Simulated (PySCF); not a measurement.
Si(F)2(OH)(SiH3) (F2H4OSi2), SMILES F[Si](O)([SiH3])F. Heavy atoms are numbered as in [OH:1][Si:2]([F:3])([F:4])[SiH3:5]. Hydrogens are named by the atom that carries them.

The structure is a stationary point at B3LYP-D3(BJ)/def2-SVP. This is a generated structure with no PubChem entry under its InChIKey; it may be hypothetical. Other conformers were not sampled.

Level of theory: PBE/def2-TZVP in PySCF.

ESP charges are fitted to the potential on shells at 1.4 to 2.0 van der Waals radii. Atomic charges (e), one atom of each kind:

```json
[
 {"atom": "O1 (OH)", "meta-Löwdin": "-0.72", "ESP fit": "-0.65", "Löwdin": "-0.08", "IAO": "-0.76"},
 {"atom": "Si2", "meta-Löwdin": "1.33", "ESP fit": "0.75", "Löwdin": "-0.24", "IAO": "1.44"},
 {"atom": "F3", "meta-Löwdin": "-0.48", "ESP fit": "(withheld)", "Löwdin": "0.02", "IAO": "-0.51"},
 {"atom": "Si5 (SiH3)", "meta-Löwdin": "0.12", "ESP fit": "(withheld)", "Löwdin": "0.13", "IAO": "0.20"},
 {"atom": "H on O1", "meta-Löwdin": "0.36", "ESP fit": "(withheld)", "Löwdin": "0.18", "IAO": "0.37"},
 {"atom": "H on Si5", "meta-Löwdin": "-0.05", "ESP fit": "0.00", "Löwdin": "-0.02", "IAO": "-0.07"}
]
```

Problem. Fill in the missing entries. (The exact figures need the calculation; the answer reports its results.)

Solution. 
- F3, ESP fit: -0.28
- Si5 (SiH3), ESP fit: 0.02
- H on O1, ESP fit: 0.45

Computed Mayer and Wiberg (Löwdin basis) orders of the bonds:
```json
[
 {"bond": "O1–Si2", "Mayer": "1.28", "Wiberg": "1.74"},
 {"bond": "Si2–F3", "Mayer": "1.14", "Wiberg": "1.71"},
 {"bond": "Si2–F4", "Mayer": "1.14", "Wiberg": "1.71"},
 {"bond": "Si2–Si5", "Mayer": "0.93", "Wiberg": "1.08"}
]
```
